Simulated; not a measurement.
All-electron atom: Se4+ in [Ar] 3d10 4s2 (the NIST ground configuration).

Calculated with a radial shooting solver on a logarithmic mesh with Libxc functionals: Dirac Kohn-Sham, B86b exchange with PBE correlation, spin-unpolarised, spherical densities, finite nucleus; Fermi nuclear charge, rms radius 4.14 fm.

Energy parts (hartree):
total: -2426.68329
kinetic: 2485.01008
electron-nucleus: -5802.09436
Hartree: 977.33238
exchange-correlation: -86.93139

Orbitals (lengths in bohr, moments of r in powers of bohr; <r^-3> diverges for s and p1/2; r(90%) holds 90 % of the orbital's charge):
| orbital | occ. | eigenvalue (hartree) | <r^2> | <r^4> | r(90%) | <r^-3> | small-component weight |
|---|---|---|---|---|---|---|---|
| 1s1/2 | 2 | -461.4202 | 0.002616 | 0.00001762 | 0.0788 | - | 1.52e-02 |
| 2s1/2 | 2 | -60.95615 | 0.04520 | 0.003541 | 0.303 | - | 2.98e-03 |
| 2p1/2 | 2 | -54.88357 | 0.03484 | 0.002452 | 0.276 | - | 2.97e-03 |
| 2p3/2 | 4 | -53.34775 | 0.03630 | 0.002640 | 0.281 | 1178 | 2.91e-03 |
| 3s1/2 | 2 | -9.73543 | 0.3784 | 0.2283 | 0.855 | - | 7.07e-04 |
| 3p1/2 | 2 | -7.65651 | 0.3964 | 0.2674 | 0.890 | - | 6.56e-04 |
| 3p3/2 | 4 | -7.44005 | 0.4106 | 0.2867 | 0.905 | 167.5 | 6.38e-04 |
| 3d3/2 | 4 | -3.85374 | 0.4794 | 0.4991 | 1.03 | 20.62 | 5.18e-04 |
| 3d5/2 | 6 | -3.82048 | 0.4856 | 0.5118 | 1.03 | 19.98 | 5.13e-04 |
| 4s1/2 | 2 | -2.27057 | 2.848 | 12.08 | 2.31 | - | 1.29e-04 |

The highest occupied level is 4s1/2 at -61.785 eV. For comparison, the ionisation energy in NIST's Atomic Spectra Database is 68.3 eV (semi-empirical). In exact Kohn-Sham theory the highest level is minus the ionisation energy, but local and semilocal functionals leave it too shallow, through self-interaction and a potential that decays too fast; potentials with the right tail come closer. The electron density at the nucleus is 3.98e+04 e/bohr^3. Summed over all electrons, <r^2> = 14.03 bohr^2, which gives a Langevin (diamagnetic) susceptibility term of -11.1 x 10^-6 cm^3/mol.

Run time: the run behind this needed 0.11 s (wall time) on one thread (processor not recorded).
